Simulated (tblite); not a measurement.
Species: C₅H₉FSi₂.
Structure used (GFN2-xTB), in Å, numbered top down from 1:
```
atom  x, y, z in Å
C1     2.7418   -0.3169    0.9274
C2     1.7752   -0.6172    0.2874
C3     0.5933   -0.9472   -0.4718
C4     0.2120    0.2203   -1.4008
C5    -0.3228    1.4189   -0.6115
Si6   -1.7606    0.8357    0.5133
Si7   -0.8982   -1.2943    0.7044
F8    -1.8041   -2.4180   -0.0477
H9     3.6009   -0.0689    1.4753
H10    0.8216   -1.8276   -1.0823
H11    1.0852    0.5204   -1.9882
H12   -0.5534   -0.1256   -2.1018
H13    0.4859    1.8227    0.0020
H14   -0.6162    2.2097   -1.3022
H15   -3.0419    0.9589   -0.1960
H16   -1.8397    1.6491    1.7302
H17   -0.4859   -2.0082    1.9051
```

Method: GFN2-xTB as coded in tblite; computed harmonic values from a numerical Hessian at the method's own geometry, unscaled. The method is semi-empirical: single wavenumbers can be off by several per cent or more. Modes of hydrogen on silicon can be 10 to 20 % off. One conformer, not necessarily the lowest.

Harmonic wavenumbers (cm⁻¹): 52.4, 105.8, 125.9, 144.5, 189.7, 250.8, 287.6, 355.4, 395.3, 417.6, 453.9, 508.0, 532.7, 564.4, 606.8, 634.3, 662.7, 669.2, 686.7, 707.7, 771.5, 791.8, 798.8, 893.8, 955.5, 1019.9, 1089.1, 1100.6, 1132.8, 1203.2, 1251.4, 1286.3, 1332.7, 1477.2, 1499.7, 2200.0, 2230.5, 2283.3, 2298.7, 2918.4, 2939.5, 2959.4, 2968.1, 2991.0, 3397.0.

A = 1715, B = 1273, C = 943.9 MHz; mass 144.023 u (most abundant isotopes); point group C1, symmetry number 1.

**Question.** Zero-point energy?

**Answer.** ½Σν̃ = 26071 cm⁻¹ = 311.88 kJ/mol.

**Question.** Entropy at 298.15 K, 1 bar (ideal gas, RRHO, classical rotation)?

**Answer.** Translation 170.84, rotation 123.16, vibration 118.35: S = 412.3 J/(mol K).

**Question.** And Cp and H(298.15 K) − H(0)?

**Answer.** Cp = 170.60 J/(mol K), of which vibrations give 137.34 (their classical limit is 45 R = 374.2); H(298.15 K) − H(0) = 29.63 kJ/mol without the zero-point energy, 19.71 from vibrations.

**Question.** What must be added to the electronic energy to get the Gibbs energy at 298.15 K and 1 bar?

**Answer.** ZPE + [H(298.15 K) − H(0)] − T·S = 311.88 + 29.63 − 122.94 = 218.57 kJ/mol.

**Question.** Blend soft modes into free rotors: weight 1/[1 + (100 cm⁻¹/ν̃)⁴] for the oscillator and the rest for a rotor with moment μB/(μ + B), μ = h/(8π²ν), B = 10⁻⁴⁴ kg m². What vibrational entropy results?

**Answer.** 112.00 J/(mol K) in place of 118.35, which changes −T·S at 298.15 K by +1.89 kJ/mol.

Hindered rotation and anharmonicity are outside this model. Other conformers, if any are populated, would add a mixing term that is left out. The structure is chiral; the term R ln 2 for an equal mix with its mirror image is left out.

Time: 2.4 s. Hardware: Intel Xeon at 2.50 GHz, one thread (shared host). The figure is for the frequency step alone.
